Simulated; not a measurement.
# MP2, SCS-MP2 and SOS-MP2 from spin components

System: H₄N, charge +1, singlet, at a GFN2-xTB geometry. Level: MP2/6-31G*. Sums are taken with unrounded values, so a last digit can differ.

Input for the program:
Input:
```yaml
crystal:
  periodic: [false, false, false]
  atoms:
    - {symbol: N, position_ang: [0.00000000, -0.00000000, 0.00000000]}
    - {symbol: H, position_ang: [-0.00729522, 0.96603165, -0.35603162]}
    - {symbol: H, position_ang: [0.83638328, -0.48824031, -0.34944714]}
    - {symbol: H, position_ang: [-0.84471152, -0.49151576, -0.32388825]}
    - {symbol: H, position_ang: [0.01562347, 0.01372441, 1.02936701]}
basis:
  gaussian:
    orbitals: 6-31G*
total_charge: 1
magnetization: {spin_polarized: false}
correlation: {method: mp2}
```

It gave an SCF energy of -56.529897 Eh, a same-spin correlation energy of -0.038237 Eh and an opposite-spin one of -0.132158 Eh.

Q: Work out the MP2, SCS-MP2 (6/5 and 1/3) and SOS-MP2 (1.3 and 0) correlation and total energies.

A: MP2: -0.132158 + (-0.038237) = -0.170395 Eh, total -56.700292 Eh, as the program printed. SCS-MP2: 1.2 × (-0.132158) + (-0.038237)/3 = -0.171335 Eh, total -56.701233 Eh. SOS-MP2: 1.3 × (-0.132158) = -0.171805 Eh, total -56.701703 Eh. Opposite spins carry 78 % of the MP2 correlation; same-spin pairs are already kept apart by exchange.
